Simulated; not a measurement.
Ionisation ladder of bismuth, from Bi I to Bi IV. Each ion is in the ground configuration listed by NIST, and IE = E(next ion) - E(this ion). Calculated with a radial shooting solver on a logarithmic mesh with Libxc functionals: scalar-relativistic Kohn-Sham, PBE, spin-polarised, spherical densities, finite nucleus; open shells are filled with parallel spins first (spin-orbit coupling, left out, can overturn this in heavy ions); Fermi nuclear charge, rms radius 5.5211 fm.

species  configuration  E (hartree)  IE, Delta-SCF (eV)  IE, NIST (eV)  kind  error (eV)
Bi I          [Hg] 6p3  -21524.3191               8.533          7.286  exp.      +1.248
Bi II         [Hg] 6p2  -21524.0055              15.762         16.703  exp.      -0.941
Bi III        [Hg] 6p1  -21523.4262              23.560         25.571  exp.      -2.010
Bi IV             [Hg]  -21522.5604              45.121           45.4  exp.      -0.249

Reference values: NIST Atomic Spectra Database (measured). Errors are taken from the NIST values before rounding. The ionisation energy per charge of the ion left behind rises most, in proportion, at Bi IV ([Hg]), from 7.853 to 11.280 eV. Against the entries that are not theoretical the mean signed error is +0.8 % and the largest +17.1 %. Open shells are spherical and high-spin; term and fine-structure splittings are not resolved. Spin-orbit splitting is averaged out at the scalar-relativistic level.

Timing: 5 timed runs behind this took 0.31 to 3.6 s of wall time each (median 0.33 s), on one thread (processor not recorded).
